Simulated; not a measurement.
# Cost against result

Saddle point of C2H9NSi, closed shell (C₂H₉NSi (CN[SiH2]C) → CH₄Si ([CH2][SiH2]) + CH₅N ([CH3][NH2]) (still joined by a long Si–N bond); bonds formed: N2–H5; bonds broken: C4–H5; bonds weakened to dative contacts: Si1–N2), PBE0-D4/def2-TZVP structure:

```
13
angstrom
Si -1.2483 0.2487 0.1633
N 0.6186 0.5403 0.1805
C 1.5074 -0.3674 0.9009
C -1.1624 -0.2463 -1.5474
H 0.3387 0.1898 -0.9388
H -1.4375 -0.7472 1.2544
H -1.7892 1.5713 0.5871
H 0.9173 1.5084 0.2519
H 1.2157 -1.3939 0.6681
H 2.5444 -0.2267 0.5903
H 1.4370 -0.2306 1.9818
H -1.5639 0.4371 -2.2943
H -1.3776 -1.2834 -1.7980
```

Barriers are electronic and count from the start structure reached by relaxing down the imaginary mode.

Basis: as named in each row; cores frozen in the correlated methods. B3LYP uses VWN-RPA correlation. Extrapolation: Hartree–Fock as exp(−7.88 √X), correlation as X^−2.97.

Times are rough, for one single point on 4 threads of a shared host (Arm Neoverse V2).

The estimate by CCSD(T) at an estimated basis limit (MP2 extrapolated from triple and quadruple zeta, plus CCSD(T) − MP2 in triple zeta) is 264.1 kJ/mol.

| method | basis | time (s) | barrier (kJ/mol) | method less estimate |
| --- | --- | --- | --- | --- |
| HF | STO-3G | under 1 | 455.4 | 191.4 |
| PBE-D4 | STO-3G | under 1 | 300.1 | 36.0 |
| SPW92 | def2-SVP | under 1 | 211.5 | -52.6 |
| B3LYP-D4 | 6-31G | under 1 | 248.4 | -15.6 |
| PBE-D4 | def2-SVP | under 1 | 228.8 | -35.2 |
| PBE0-D4 | def2-SVP | under 1 | 250.4 | -13.6 |
| SPW92 | def2-TZVPP | 1 | 215.4 | -48.7 |
| PBE-D4 | def2-TZVPP | 2 | 231.9 | -32.2 |
| BLYP-D4 | def2-TZVPP | 2 | 243.7 | -20.4 |
| B3LYP-D4 | def2-TZVPP | 2 | 259.9 | -4.1 |
| BHLYP-D4 | def2-TZVPP | 2 | 283.9 | 19.8 |
| PBE0-D4 | def2-TZVPP | 2 | 252.5 | -11.5 |
| CAM-B3LYP-D4 | def2-TZVPP | 2 | 269.1 | 5.1 |
| r2SCAN-D4 | def2-TZVPP | 3 | 249.8 | -14.2 |
| r2SCAN0-D4 | def2-TZVPP | 4 | 262.9 | -1.2 |
| wB97M-V | def2-SVP | 4 | 259.2 | -4.8 |
| CCSD(T) | def2-SVP | 4 | 271.3 | 7.3 |
| PBE-QIDH | def2-TZVPP | 5 | 265.3 | 1.2 |
| B2PLYP | def2-TZVPP | 6 | 263.6 | -0.5 |
| RPA on PBE | def2-TZVPP | 6 | 262.1 | -2.0 |
| wB97X-V | def2-TZVPP | 6 | 271.1 | 7.0 |
| B97M-V | def2-TZVPP | 8 | 261.4 | -2.7 |
| wB97M-V | def2-TZVPP | 8 | 263.0 | -1.1 |
| MP2 | def2-QZVPP | 23 | 259.9 | -4.2 |
| CCSD(T) | def2-TZVPP | 120 | 264.3 | 0.2 |

All methods are single points on the PBE0-D4 structures.

T1 diagnostic: at most 0.013.

Labels in which every atom is bracketed show which atoms are joined, not bond orders.
